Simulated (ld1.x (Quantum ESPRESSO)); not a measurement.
PBEsol ultrasoft dataset for tin (Sn), scalar-relativistic all-electron reference.

Input for ld1.x (Quantum ESPRESSO) 7.5:

```
&input
   title='Sn', zed=50., rel=1, dft='PBESOL', iswitch=3,
   config='[Kr] 4d10 5s2 5p2 5d-2',
   nld=3, rlderiv=2.30, eminld=-3.0, emaxld=5.0, deld=0.02
 /
 &inputp
   pseudotype=3, tm=.true., lloc=-1, rcloc=1.70,
   nlcc=.false.,
   which_augfun='PSQ', rmatch_augfun=1.35,
   file_pseudopw='Sn.UPF', file_wfcaegen='ae.wfc', file_wfcncgen='nc.wfc', file_beta='beta', file_chi='chi', file_wfcusgen='us.wfc'
 /
5
5S  1  0   2.00   0.00  1.40  1.95  0.0
5S  1  0   0.00  -0.15  1.40  1.95  0.0
5P  2  1   2.00   0.00  1.55  2.10  0.0
5P  2  1   0.00   2.05  1.55  2.10  0.0
5D  3  2  -2.00   0.15  1.60  1.95  0.0
 &test
   configts(1)='5s2 5p2'
 /
```

Command:

```bash
ld1.x < Sn.in > Sn.out
```

Output (shortened: banner, matrices, multipoles, cross overlaps and the repeated all-electron block are left out):

```
[... start of the log left out ...]

     s(1S/1S) =  1.000000  <r> =   0.0291  <r2> =    0.0011  r(max) =   0.0188
     s(2S/2S) =  1.000000  <r> =   0.1256  <r2> =    0.0186  r(max) =   0.1068
     s(2P/2P) =  1.000000  <r> =   0.1096  <r2> =    0.0147  r(max) =   0.0853
     s(3S/3S) =  1.000000  <r> =   0.3396  <r2> =    0.1318  r(max) =   0.3090
     s(3P/3P) =  1.000000  <r> =   0.3379  <r2> =    0.1325  r(max) =   0.3013
     s(4S/4S) =  1.000000  <r> =   0.8185  <r2> =    0.7584  r(max) =   0.7412
     s(4P/4P) =  1.000000  <r> =   0.8860  <r2> =    0.8974  r(max) =   0.7890
     s(3D/3D) =  1.000000  <r> =   0.3147  <r2> =    0.1176  r(max) =   0.2498
     s(4D/4D) =  1.000000  <r> =   1.1000  <r2> =    1.4412  r(max) =   0.8829
     s(5S/5S) =  1.000000  <r> =   2.3928  <r2> =    6.5456  r(max) =   2.0147
     s(5P/5P) =  1.000000  <r> =   3.2290  <r2> =   12.2211  r(max) =   2.5548

     ------------------------ End of All-electron run ------------------------

     --------------------- Generating US pseudopotential ---------------------

      Generating local potential from pseudized AE potential:
      Matching radius rcloc =   1.7000

      Local pseudo, rcloc= 1.713 Estimated cut-off energy=     8.53 Ry
      Wfc-us  5S rcutus= 1.941  Estimated cut-off energy=    11.62 Ry
      Wfc-us  5S rcutus= 1.941  Estimated cut-off energy=    12.47 Ry
      Wfc-us  5P rcutus= 2.092  Estimated cut-off energy=    16.40 Ry
      Wfc-us  5P rcutus= 2.092  Estimated cut-off energy=    20.11 Ry
      Wfc-us  5D rcutus= 1.941  Estimated cut-off energy=    56.70 Ry

     Q pseudized with Bessel functions
     Expected ecutrho=     224.0253 due to l1=  2   l2=  2

 %%%%%%%%%%%%%%%%%%%%%%%%%%%%%%%%%%%%%%%%%%%%%%%%%%%%%%%%%%%%%%%%%%%%%%%%%%%%%%
     Error in routine chargeps (1):
     negative rho
 %%%%%%%%%%%%%%%%%%%%%%%%%%%%%%%%%%%%%%%%%%%%%%%%%%%%%%%%%%%%%%%%%%%%%%%%%%%%%%

     stopping ...
```

The run stopped because the spherical valence density built from the smooth waves and the augmentation charge turned negative at some radius.

The run took about 0.15 s on one core of a shared server CPU.
